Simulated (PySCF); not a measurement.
Output of ΔSCF core-hole calculations on B(NCMe)H3 (`[H]B([H])([H])<-N#CC`).

The calculation used delta-SCF UKS SCAN, pcX-2 on the ionised atom, pcseg-1 elsewhere, spin-free X2C (PySCF). The program numbers atoms from 0. The cycles run on a coarse integration grid; for E(ground) and E(ion) the exchange–correlation energy is redone on a finer one, so they differ from the last cycle, and only they enter the binding energy.

Coordinates (Å, PBE0-D3(BJ)/def2-SVP):
```
B      0.000306     0.005205    -2.085128
N     -0.000620     0.001470    -0.554034
C     -0.000431    -0.001515     0.596553
C     -0.000273    -0.005083     2.043310
H     -1.033167    -0.039183     2.419483
H      0.487493     0.905069     2.421722
H      0.544832    -0.884009     2.417273
H      1.177914     0.007669    -2.418604
H     -0.589460     1.024731    -2.417817
H     -0.586605    -1.014344    -2.422759
```

```
ground state, core basis on atom 2 (C), 117 functions
  cycle   1  E = -159.36492162  |g| = 5.74e-02
  cycle   2  E = -159.36487557  |g| = 1.97e-02
  cycle   3  E = -159.36454891  |g| = 4.25e-02
  cycle   4  E = -159.36495669  |g| = 5.85e-03
  cycle   5  E = -159.36496487  |g| = 4.20e-04
  E(ground) = -159.37336514 Eh
hole in C 1s of atom 2
  cycle   1  E = -148.02367547  |g| = 1.51e+00
  cycle   2  E = -144.26295029  |g| = 2.67e+00
  cycle   3  E = -148.20355104  |g| = 7.81e-01
  cycle   4  E = -148.48028887  |g| = 5.21e-01
  ...
  cycle   9  E = -148.59821138  |g| = 3.35e-03
  cycle  10  E = -148.59824262  |g| = 1.27e-03
  cycle  11  E = -148.59824652  |g| = 4.62e-04
  E(ion) = -148.60534457 Eh   <S^2> = 0.8352   hole on atom = 1.000
```

What is the C 1s binding energy of atom 2?

(-148.605345 − (-159.373365)) Eh × 27.2114 eV/Eh = 293.01 eV, for the carbon bonded to C and N.

```
ground state, core basis on atom 1 (N), 117 functions
  cycle   1  E = -159.37633355  |g| = 7.29e-02
  cycle   2  E = -159.37618116  |g| = 2.85e-02
  cycle   3  E = -159.37544278  |g| = 6.32e-02
  cycle   4  E = -159.37637857  |g| = 7.12e-03
  cycle   5  E = -159.37639112  |g| = 5.43e-04
  cycle   6  E = -159.37639187  |g| = 1.21e-04
  E(ground) = -159.38085242 Eh
hole in N 1s of atom 1
  cycle   1  E = -143.71255337  |g| = 1.86e+00
  cycle   2  E = -142.37630522  |g| = 2.35e+00
  cycle   3  E = -144.22404348  |g| = 5.48e-01
  cycle   4  E = -142.81895015  |g| = 1.55e+00
  ...
  cycle  11  E = -144.42180232  |g| = 1.82e-03
  cycle  12  E = -144.42180451  |g| = 6.80e-04
  cycle  13  E = -144.42180395  |g| = 3.07e-04
  E(ion) = -144.42613330 Eh   <S^2> = 0.8300   hole on atom = 1.000
```

What is the N 1s binding energy of atom 1?

(-144.426133 − (-159.380852)) Eh × 27.2114 eV/Eh = 406.94 eV, for the nitrogen bonded to B and C.

The ground state is recomputed for each atom, because the flexible core basis sits on the ionised atom alone; energies of different blocks can't be mixed. Isolated species at its PBE0-D3(BJ)/def2-SVP geometry, gas phase.
Labels such as C1 count atoms from 1, the log's own numbers from 0.
